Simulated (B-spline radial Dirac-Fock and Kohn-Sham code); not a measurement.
The L2-M23M23 Auger spectrum of Fr²⁶⁺

System: the Fr²⁶⁺ ion, [Kr] 4d10 4f14 5s1.

Input of the calculation (task.json; shells as n, l, electrons):

```json
{"items": [{
  "Z": 87,
  "q": 26,
  "cfg": [[1, 0, 2], [2, 0, 2], [2, 1, 6], [3, 0, 2], [3, 1, 6], [3, 2, 10], [4, 0, 2], [4, 1, 6], [4, 2, 10], [4, 3, 14], [5, 0, 1]],
  "A": 223,
  "rrms": 5.6951,
  "do": ["binding", "quiet", "double"]
}]}
```

Command: `python xray_run.py task.json out`

Level of theory: Dirac-Fock (average of configuration) total-energy differences with a finite nucleus, the Breit interaction including its frequency dependence, and self-energy and vacuum-polarisation corrections; an atomic code on a B-spline grid. The two-hole levels come from diagonalising the Coulomb interaction among the jj configurations; intensities are independent-particle Coulomb rates. Kinetic energies are from the vacuum level. The model has no electron correlation. Open outer shells are spectators and are not coupled to the holes.

```csv
kinetic energy (eV),J,leading jj holes (weight),leading LS term (weight),intensity (%)
8461.3,0,M2M2 (1.00),³P0 (0.65),27.2
9132.7,2,M2M3 (1.00),¹D2 (0.68),49.0
9144.4,1,M2M3 (1.00),³P1 (1.00),22.6
9781.6,0,M3M3 (1.00),¹S0 (0.65),0.7
9804.6,2,M3M3 (1.00),³P2 (0.68),0.4
```

The strongest line, by its leading LS label ¹D2, lies at 9132.7 eV. The mean weight of the leading component is 1.00 in jj and 0.73 in LS coupling, so jj labels describe these levels better.
